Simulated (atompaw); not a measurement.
# PBE PAW (atompaw) dataset for Lr (Z = 103), scalar-relativistic all-electron reference.

Input for atompaw 4.2.0.5:

```
Lr 103
GGA-PBE scalarrelativistic loggrid 2001 logderivrange -8 5 326
7 7 6 5 0 0
7 1 1
6 2 0.5
5 3 13.5
0 0 0
c
c
c
c
c
v
v
c
c
c
c
v
v
c
c
c
v
c
v
3
2.90 2.75 2.00 2.75
n
n
y
1.4
n
y
0.95
n
custom polynom vanderbiltortho gaussian
bessel
1.55
2.25
1.80
2.90
2.90
2.90
1.40
1.40
PWSCFOUT
UPFDX 0.0125d0 UPFXMIN -7.d0 UPFZMESH 103.d0
END
```

Command:

```bash
atompaw < Lr.input > Lr.log
```

The program printed (summary file):

```
Completed calculations for Lr (AE)

 Exchange-correlation type: GGA, Perdew-Burke-Ernzerhof

 Radial integration grid is logarithmic
 r0 =   6.7864219E-05 h =   6.9900146E-03   n =      2001 rmax =   8.0000000E+01

 Scalar relativistic calculation

 AEatom converged in  31 iterations
   nz     = 103.00
   delta  =       7.040617173850E-14

 All Electron Orbital energies:
  n  l      occupancy      energy
  1  0      2.0000000E+00 -1.1345008E+04
  2  0      2.0000000E+00 -2.2200873E+03
  3  0      2.0000000E+00 -5.8014816E+02
  4  0      2.0000000E+00 -1.5743187E+02
  5  0      2.0000000E+00 -3.7164311E+01
  6  0      2.0000000E+00 -5.5815536E+00
  7  0      2.0000000E+00 -5.0956991E-01
  2  1      6.0000000E+00 -1.7516603E+03
  3  1      6.0000000E+00 -4.5354880E+02
  4  1      6.0000000E+00 -1.1637382E+02
  5  1      6.0000000E+00 -2.3900048E+01
  6  1      6.0000000E+00 -2.4998624E+00
  7  1      1.0000000E+00 -1.4533191E-01
  3  2      1.0000000E+01 -3.6401566E+02
  4  2      1.0000000E+01 -8.2245347E+01
  5  2      1.0000000E+01 -1.2036177E+01
  6  2      5.0000000E-01 -2.6261113E-01
  4  3      1.4000000E+01 -4.8408041E+01
  5  3      1.3500000E+01 -1.2474847E+00

 Total energy
   Total                    :   -75097.97346920751443

 ---
 Completed calculations for Lr (SC)

 Exchange-correlation type: GGA, Perdew-Burke-Ernzerhof

 Radial integration grid is logarithmic
 r0 =   6.7864219E-05 h =   6.9900146E-03   n =      2001 rmax =   8.0000000E+01

 Scalar relativistic calculation

 SCatom converged in   4 iterations
   nz     = 103.00
   delta  =       2.731545809975E-15

 Valence Electron Orbital energies:
  n  l      occupancy      energy
   6  0      2.0000000E+00 -5.5815536E+00
   7  0      2.0000000E+00 -5.0956992E-01
   6  1      6.0000000E+00 -2.4998624E+00
   7  1      1.0000000E+00 -1.4533191E-01
   6  2      5.0000000E-01 -2.6261113E-01
   5  3      1.3500000E+01 -1.2474847E+00

 Total energy
   Total                    :   -75097.97346914917580
   Valence                  :    -1561.59611900731875

 PAW parameters:
       lmax =            3
         rc =    2.9117005047103399
        irc =         1527
   rc_shape =    2.7533430267131855
    rc_vloc =    2.0102438908677676
    rc_core =    2.7533430267131855
   Vloc: truncated form - Vps(r)=A.sin(qr)/r for r<rc
   Projector type: polynomial pseudization + Vanderbilt ortho.
   Gaussian compensation charge shape with gausstol =   1.0000E-04

 Number of basis functions     8
 No.   n  nodes  l      Energy         Cp coeff         Occ
  1    6    5    0   -0.5581554E+01 -0.9272602E-01  0.2000000E+01
  2    7    6    0   -0.5095699E+00  0.1156733E+02  0.2000000E+01
  3    6    4    1   -0.2499862E+01 -0.4379124E+00  0.6000000E+01
  4    7    5    1   -0.1453319E+00  0.2582838E+02  0.1000000E+01
  5    6    3    2   -0.2626111E+00 -0.1325248E+02  0.5000000E+00
  6  999    4    2    0.1400000E+01 -0.3685400E+01  0.0000000E+00
  7    5    1    3   -0.1247485E+01 -0.1578358E+01  0.1350000E+02
  8  999    2    3    0.9500000E+00 -0.2222218E+02  0.0000000E+00

 Eigenvalues of overlap operator (in the basis of projectors):
    1        3.98256394E-01
    2        5.12006013E-01
    3        1.54842427E+00
    4        2.74798573E+00
    5        1.86626758E+01
    6        2.55150279E+01
    7        1.65195167E+02
    8        3.69986058E+02

 Orbital leakage outside PAW augmentation regions
   orb  is_core?  %out_of_sphere
   1 0    T           0.00
   2 0    T           0.00
   3 0    T           0.00
   4 0    T           0.00
   5 0    T           0.00
   6 0    F           0.05
   7 0    F          57.79
   2 1    T           0.00
   3 1    T           0.00
   4 1    T           0.00
   5 1    T           0.00
   6 1    F           1.29
   7 1    F          90.97
   3 2    T           0.00
   4 2    T           0.00
   5 2    T           0.00
   6 2    F          35.39
   4 3    T          -0.00
   5 3    F           0.30

 Summary of PAW energies
   Total valence energy     :  -1561.59648284136415
   Smooth energy            :    176.32963695443306
   One center               :  -1737.92611979579715
   Smooth kinetic           :    127.51279002203080
   Vloc energy              :     48.32480498187667
   Smooth exch-corr         :    -26.98499678742378
   One-center xc            :  -1137.95646282490270
```

The run took about 7.9 s on one core of a shared server CPU.
